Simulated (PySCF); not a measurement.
Input for PySCF (protonated acetic acid, with one C–H bond of the methyl group, C5–H7, stretched to 1.3 times its length):
```python
from pyscf import gto, scf, dft

mol = gto.M(
    atom='''
C    -0.050757    0.033126   -0.001070
O     0.113774    1.304783   -0.057778
O    -1.238776   -0.410557    0.027083
H    -1.956955    0.256372    0.003296
C     1.049036   -0.933844    0.032986
H     2.030834   -0.468211    0.005402
H     0.936859   -1.745445    1.194970
H     0.949954   -1.633579   -0.801699
H     1.023760    1.654069   -0.079754
''',
    basis='sto-3g',
    charge=1,
    spin=0,
    verbose=4,
)

mf = dft.RKS(mol)
mf.xc = 'camb3lyp'
mf.kernel()
```

Q: What does this run give for the HOMO-LUMO gap, Mulliken (on the basis functions themselves) charges in atom order, nuclear repulsion energy?

A: 
The HOMO-LUMO gap is 11.61 eV, the Mulliken (on the basis functions themselves) charges in atom order comes out as C1 0.39, O2 -0.18, O3 -0.16, H4 0.35, C5 -0.21, H6 0.14, H7 0.16, H8 0.16, H9 0.35 and the nuclear repulsion energy is 129.8981 Eh.
